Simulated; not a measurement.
Species: the lawrencium ion Lr33+. Configuration: [Xe] 4f14 5d2 (the NIST ground configuration).

All-electron calculation, scalar-relativistic Kohn-Sham, SCAN, spin-polarised, spherical densities, finite nucleus; open shells are filled with parallel spins first (spin-orbit coupling, left out, can overturn this in heavy ions); meta-GGA in the generalised Kohn-Sham scheme; Fermi nuclear charge, rms radius 5.95 fm (estimated from 0.836 A^(1/3) + 0.57 fm). Program: a radial shooting solver on a logarithmic mesh with Libxc functionals.

Energy parts (hartree):
total: -37012.9403
kinetic: 46131.0777
electron-nucleus: -93357.1856
Hartree: 10753.7394
exchange-correlation: -540.5717

Orbitals (lengths in bohr, moments of r in powers of bohr; r(90%) holds 90 % of the orbital's charge):
orbital  occ.  eigenvalue (hartree)      <r>       <r^4>  r(90%)      <r^2>
1s up       1             -5693.602  0.01142   1.045e-07  0.0215  0.0001868
1s down     1             -5693.600  0.01142   1.045e-07  0.0215  0.0001868
2s up       1             -1146.027  0.04788  0.00001343  0.0753   0.002745
2s down     1             -1146.005  0.04788  0.00001343  0.0753   0.002745
2p up       3             -915.3899  0.04632  0.00001403  0.0760   0.002639
2p down     3             -915.3662  0.04632  0.00001403  0.0760   0.002639
3s up       1             -327.5228   0.1239   0.0004703   0.182    0.01762
3s down     1             -327.5123   0.1239   0.0004702   0.182    0.01762
3p up       3             -264.8452   0.1309   0.0006217   0.196    0.01993
3p down     3             -264.8316   0.1309   0.0006216   0.196    0.01992
3d up       5             -219.7912   0.1200   0.0004897   0.185    0.01680
3d down     5             -219.7681   0.1200   0.0004896   0.185    0.01680
4s up       1             -115.1254   0.2642    0.008796   0.377    0.07870
4s down     1             -115.0881   0.2642    0.008790   0.377    0.07870
4p up       3             -94.52344   0.2888     0.01290   0.416    0.09461
4p down     3             -94.48916   0.2887     0.01287   0.415    0.09454
4d up       5             -77.15757   0.2969     0.01542   0.437     0.1012
4d down     5             -77.11427   0.2968     0.01536   0.436     0.1010
4f up       7             -60.16498   0.2830     0.01422   0.430    0.09225
4f down     7             -60.12058   0.2828     0.01414   0.430    0.09207
5s up       1             -52.25613   0.5096      0.1134   0.711     0.2892
5s down     1             -52.06681   0.5091      0.1130   0.710     0.2887
5p up       3             -44.87124   0.5607      0.1674   0.784     0.3509
5p down     3             -44.66969   0.5601      0.1668   0.783     0.3503
5d up       2             -37.95351   0.6019      0.2289   0.850     0.4071

The highest occupied level is 5d up at -1032.8 eV. For comparison, the ionisation energy in NIST's Atomic Spectra Database is 1061 eV (theoretical). In exact Kohn-Sham theory the highest level is minus the ionisation energy, but local and semilocal functionals leave it too shallow, through self-interaction and a potential that decays too fast; potentials with the right tail come closer. Summed over all electrons, <r^2> = 6.866 bohr^2, which gives a Langevin (diamagnetic) susceptibility term of -5.44 x 10^-6 cm^3/mol. The electron density at the nucleus is 1.781e+07 e/bohr^3 (large components only). The density falls to 0.001 e/bohr^3 at r = 1.35 bohr.

Empty levels of this run are not shown, since the potential may be unsettled where no density lies.

Timing: the run behind this took 0.28 s of wall time on one thread (processor not recorded).
